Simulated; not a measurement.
The numbers below are computed, except where a source is named.
All-electron atom: Pm II in [Xe] 4f5 6s1. Code: a radial shooting solver on a logarithmic mesh with Libxc functionals. Model: Dirac Kohn-Sham, PBE, spin-unpolarised, spherical densities, point nucleus; open shells are shared between the two j in proportion to 2j + 1.

Normalised radial functions P(r) = r R(r) (large component), r in bohr:

r           5s1/2   4f5/2   4f7/2
0.002069   0.0680  0.0000  0.0000
0.002409   0.0761  0.0000  0.0000
0.002804   0.0848  0.0000  0.0000
0.003265   0.0941  0.0000  0.0000
0.003801   0.1038  0.0000  0.0000
0.004425   0.1137  0.0000  0.0000
0.005192   0.1240  0.0000  0.0000
0.006045   0.1333  0.0000  0.0000
0.007037   0.1416  0.0000  0.0000
0.008192   0.1481  0.0000  0.0000
0.009537   0.1519  0.0000  0.0000
0.0111     0.1520  0.0000  0.0000
0.01293    0.1472  0.0001  0.0000
0.01505    0.1361  0.0001  0.0001
0.01766    0.1164  0.0002  0.0002
0.02056    0.0887  0.0003  0.0003
0.02393    0.0519  0.0005  0.0005
0.02786    0.0060  0.0009  0.0008
0.03243   -0.0473  0.0016  0.0014
0.03776   -0.1049  0.0026  0.0024
0.04396   -0.1613  0.0044  0.0041
0.05117   -0.2091  0.0073  0.0068
0.06005   -0.2398  0.0122  0.0115
0.06991   -0.2402  0.0196  0.0186
0.08138   -0.2040  0.0309  0.0296
0.09474   -0.1276  0.0480  0.0461
0.1103    -0.0154  0.0730  0.0704
0.1284     0.1177  0.1085  0.1049
0.1495     0.2459  0.1572  0.1526
0.174      0.3352  0.2218  0.2158
0.2042     0.3503  0.3084  0.3009
0.2377     0.2672  0.4081  0.3991
0.2768     0.0926  0.5215  0.5112
0.3222    -0.1386  0.6421  0.6308
0.3751    -0.3632  0.7603  0.7484
0.4367    -0.5068  0.8647  0.8529
0.5084    -0.5078  0.9422  0.9312
0.5918    -0.3437  0.9823  0.9728
0.6945    -0.0254  0.9793  0.9722
0.8085     0.3389  0.9362  0.9317
0.9412     0.6725  0.8615  0.8598
1.096      0.9011  0.7660  0.7669
1.276      0.9862  0.6598  0.6630
1.485      0.9310  0.5508  0.5559
1.729      0.7733  0.4454  0.4518
2.013      0.5689  0.3486  0.3558
2.362      0.3612  0.2601  0.2676
2.75       0.2061  0.1905  0.1978
3.201      0.1027  0.1350  0.1416
3.726      0.0441  0.0921  0.0979
4.338      0.0160  0.0599  0.0647
5.05       0.0048  0.0366  0.0403
5.879      0.0011  0.0207  0.0233
6.844      0.0002  0.0107  0.0123
8.032      0.0000  0.0047  0.0056
9.35       0.0000  0.0018  0.0023
10.89      0.0000  0.0006  0.0008
12.67      0.0000  0.0002  0.0002

5s1/2: eigenvalue -47.872 eV, 4 radial nodes at r = 0.0284, 0.112, 0.295, 0.702 bohr, <r> = 1.44 bohr, 90 % of the charge inside 2.08 bohr. 4f5/2: eigenvalue -8.411 eV, 0 radial nodes, <r> = 1.04 bohr, 90 % of the charge inside 1.84 bohr. 4f7/2: eigenvalue -7.940 eV, 0 radial nodes, <r> = 1.06 bohr, 90 % of the charge inside 1.88 bohr.

Run time: the run behind this took 0.2 s of wall time on one thread (processor not recorded).
